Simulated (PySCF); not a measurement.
Start geometry of `C=CC(OC=C)=C` from GFN2-xTB (Å):
```
atom  x, y, z in Å
C1    -2.7250   -0.7139    0.2349
C2    -1.6621   -0.1848   -0.3246
O3    -0.4558   -0.3130    0.2488
C4     0.6190    0.5236   -0.1142
C5     0.4178    1.7211   -0.6710
C6     1.9057   -0.0123    0.1903
C7     2.1310   -1.2227    0.7094
H8    -2.6940   -1.1712    1.1827
H9    -3.6956   -0.6281   -0.2490
H10   -1.6789    0.3155   -1.2761
H11    1.2642    2.3225   -0.9140
H12   -0.5403    2.1591   -0.8454
H13    2.7034    0.6570   -0.0428
H14    3.0967   -1.5764    0.9295
H15    1.2985   -1.8937    0.9343
```

Question: What comes out of this run: PBE0-D3(BJ)/def2-SVP geometry optimisation, gas phase (PySCF 2.14.0)?

Answer: 
```
atom  x, y, z in Å
C1    -2.664   -0.850   -0.027
C2    -1.539   -0.345   -0.526
O3    -0.360   -0.426    0.138
C4     0.566    0.559   -0.018
C5     0.276    1.801   -0.448
C6     1.914    0.139    0.355
C7     2.235   -1.091    0.770
H8    -2.687   -1.296    0.969
H9    -3.576   -0.836   -0.624
H10   -1.477    0.122   -1.517
H11    1.080    2.528   -0.556
H12   -0.742    2.121   -0.673
H13    2.679    0.918    0.283
H14    3.262   -1.343    1.042
H15    1.475   -1.872    0.850
```

The energy falls by 4.9 kcal/mol over 10 energy and gradient evaluations, the largest force component goes from 0.0504 to 1.2e-04 Eh/bohr, and the atoms move by 0.113 Å rms after alignment. The bond that changes most is O3–C4 (ether oxygen to vinylic carbon bearing oxygen), which shortens by 0.049 Å. Bonds longer at the end by more than 0.005 Å: 10 of 14; shorter: 1. Among the angles that change most is O3–C4–C5, from 121.6° to 123.9°. Among the dihedrals that turn most is C1–C2–O3–C4, from -163° to -149°. Rotational constants go from 4917, 1809, 1342 to 4999, 1792, 1348 MHz. The orientation of the end geometry is arbitrary; only internal coordinates are fixed.

The run used 138 basis functions and 71 SCF cycles in all. On one thread of an Intel Xeon Platinum 8488C, no GPU, shared host, this took 70 s wall and 0.54 GiB of memory at its peak.

Whether it is a minimum is left open (no frequencies). The numbers are those of one conformer.
